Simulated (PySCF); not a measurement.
One formula, C7H10, several structures.

PySCF, wB97X-D/def2-SVPD, density fitting, gas phase; each molecule at its own GFN2-xTB geometry, one conformer. Singlet excitations by full TDDFT with frozen cores and triplets by Tamm–Dancoff TDDFT. 

Torsions of the conformers computed, which needn't be the lowest (atom-mapped SMILES):
- `[CH2:1]=[CH:2][C@@H:3]1[CH2:4][CH:5]=[C:6]1[CH3:7]`: C1–C2–C3–C4 -132°
- `[CH2:1]=[CH:2][C:3](=[CH2:4])/[CH:5]=[CH:6]/[CH3:7]`: C1–C2–C3–C4 -148°, C2–C3–C5–C6 27°
- `[CH3:1][C:2]1([CH:3]2[CH2:4][CH2:5]2)[CH:6]=[CH:7]1`: C1–C2–C3–C4 -87°
- `[CH2:1]=[CH:2][C:3]([CH:4]=[CH2:5])=[CH:6][CH3:7]`: C1–C2–C3–C4 -14°, C2–C3–C4–C5 -48°

The conformers of `C1=C[C@H]2CC[C@@H]1C2` aren't listed.

Reference: `CC1=CCC=CC1`, with HOMO energy -8.37 eV, LUMO energy 2.33 eV, lowest singlet excitation 6.24 eV, lowest triplet excitation 4.49 eV and mean polarisability 79.1 au.

Changes against it:

```csv
molecule,Δ electronic energy (kcal/mol),Δ HOMO energy (eV),Δ LUMO energy (eV),Δ lowest singlet excitation (eV),Δ lowest triplet excitation (eV),Δ mean polarisability (au)
C=CC(C=C)=CC,+27.8,+0.38,-1.31,-0.89,-1.31,+10.7
C=C1CC/C1=C/C,+26.8,+0.30,-1.47,-0.98,-1.42,+5.9
C1=C[C@H]2CC[C@@H]1C2,+2.8,-0.32,-0.11,+0.47,-0.19,-6.1
C=C1CC/C1=C\C,+25.8,+0.36,-1.42,-1.01,-1.44,+7.0
```

Rows whose labels were lost:

| row | Δ electronic energy (kcal/mol) | Δ HOMO energy (eV) | Δ LUMO energy (eV) | Δ lowest singlet excitation (eV) | Δ lowest triplet excitation (eV) | Δ mean polarisability (au) |
| --- | --- | --- | --- | --- | --- | --- |
| P | +61.2 | -0.68 | -0.52 | -0.31 | -0.28 | -3.5 |
| Q | +26.6 | +0.34 | -1.42 | -0.90 | -1.36 | +10.8 |
| R | +30.2 | -0.35 | -0.28 | +0.53 | +0.01 | +2.8 |

**Question.** Which row belongs to which of `C=C[C@@H]1CC=C1C`, `C=CC(=C)/C=C/C` and `CC1(C2CC2)C=C1`?

**Answer.** P = `CC1(C2CC2)C=C1`, Q = `C=CC(=C)/C=C/C` and R = `C=C[C@@H]1CC=C1C`. P and Q are told apart most clearly by the electronic energy (+61.2 against +26.6 kcal/mol); P and R are told apart most clearly by the electronic energy (+61.2 against +30.2 kcal/mol); Q and R are told apart most clearly by the lowest singlet excitation (-0.90 against +0.53 eV); Q comes close to the labelled row of `C=CC(C=C)=CC` in every column.

wB97X-D is run here without its empirical dispersion term; that term would change no orbital, density or response property at a fixed geometry.

Run times: 8 timed runs behind this (TDDFT wB97X-D/def2-SVPD; inputs of 17 atoms) needed 32 to 79 s of wall time each (median 53 s), on one thread (processor not recorded).
